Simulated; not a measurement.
`[CH3][Ta]([NH2])(=[S])[Cl]` + NH₃ → `[NH2][Ta]([NH2])(=[S])[Cl]` + CH₄ at 600 K and 1 bar (ligand exchange at a Ta–C bond).

Program: an electronic-structure code. Geometries: PBE0-D4/def2-TZVP. ΔE: electronic, gas phase. CBS: MP2 limit from def2 TZ/QZ plus the TZ coupled-cluster correction, frozen cores. This one scheme is used for every species. def2 core potentials past Kr. For Ta outer-core shells are correlated without core-valence functions, which leaves a few kJ/mol of doubt a bond. One conformer a species, not always the lowest.

| species | CCSD(T)/CBS energy (Eh) | H − E (kJ/mol) | S (J/(mol·K)) |
| --- | --- | --- | --- |
| `[CH3][Ta]([NH2])(=[S])[Cl]` | -1010.37366 | 235.8 | 493.0 |
| NH₃ | -56.50880 | 112.4 | 219.5 |
| `[NH2][Ta]([NH2])(=[S])[Cl]` | -1026.46020 | 207.5 | 483.2 |
| CH₄ | -40.46206 | 140.4 | 215.7 |

H − E and S are ideal-gas, rigid-rotor, harmonic terms from PBE0-D4/def2-TZVP, for one conformer and one mirror image of each species. 1 Eh = 2625.50 kJ/mol, R = 8.31446 J/(mol·K).

By hand: ΔE, ΔH, ΔS and ΔG.

ΔE = (-1026.46020) + (-40.46206) − (-1010.37366) − (-56.50880) = -0.03980 Eh = -104.5 kJ/mol. Δ(H − E) = 207.5 + 140.4 − 235.8 − 112.4 = -0.3, so ΔH = -104.8 kJ/mol. ΔS = 483.2 + 215.7 − 493.0 − 219.5 = -13.6 J/(mol·K). ΔG = -104.8 − 600 × (-13.6)/1000 = -96.6 kJ/mol.

By hand: the equilibrium constant, and the temperature at which ΔG would vanish if ΔH and ΔS stayed fixed.

log₁₀ K = −ΔG/(RT ln 10) = 8.4. ΔG = 0 at ΔH/ΔS = 7706 K, far beyond where these terms or the molecules hold.

The number of gas molecules stays the same, so ΔS is small and ΔH decides. A doubt of 5 kJ/mol in ΔE shifts log₁₀ K by 0.4 here. Other conformers and mirror images would add mixing entropy, several J/(mol·K) or more a flexible species. These are equilibria of isolated gas molecules and say nothing of rates. Largest T1 diagnostic: 0.020 (customary marks: 0.02 for closed shells, 0.045 for open ones).

Wall times of runs on species here (4 to 10 atoms): PBE0-D4/def2-TZVP relaxation (4 runs), 0.85 s to 1.9 min each on 2 to 4 threads, plus one NVIDIA H100 GPU for one of the runs; PBE0-D4/def2-TZVP vibrational analysis (4 runs), 1.7 s to 3.3 min each on 2 to 4 threads, plus one NVIDIA H100 GPU for one of the runs. The processor was AMD EPYC 7R13 (where recorded). Some hosts and some GPUs were shared with other jobs. The program was a development build.
